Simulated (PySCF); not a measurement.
Method: PySCF 2.14.0 with TPSSh-D3(BJ)/def2-TZVP // BP86-D3(BJ)/def2-SVP. Gas-phase values, no solvent. 

Reference species: [Zr(CH3)4] (neutral, multiplicity 1).

```yaml
LUMO: -1.24 eV
mean_distance_from_the_central_atom_to_its_bonded_neighbours: 2.223 Å
HOMO–LUMO gap: 5.47 eV
```

After one change: the LUMO falls by 0.72 eV; the mean distance from the central atom to its bonded neighbours rises by 0.029 Å; the HOMO–LUMO gap decreases by 0.33 eV.

Q: Which change was made? The new species is one of these.
(A) [Zr(Cl)4]
(B) [Zr(Cl)2(CH3)2]
(C) [Zr(Cl)(CH3)3]

A: C, [Zr(Cl)(CH3)3]
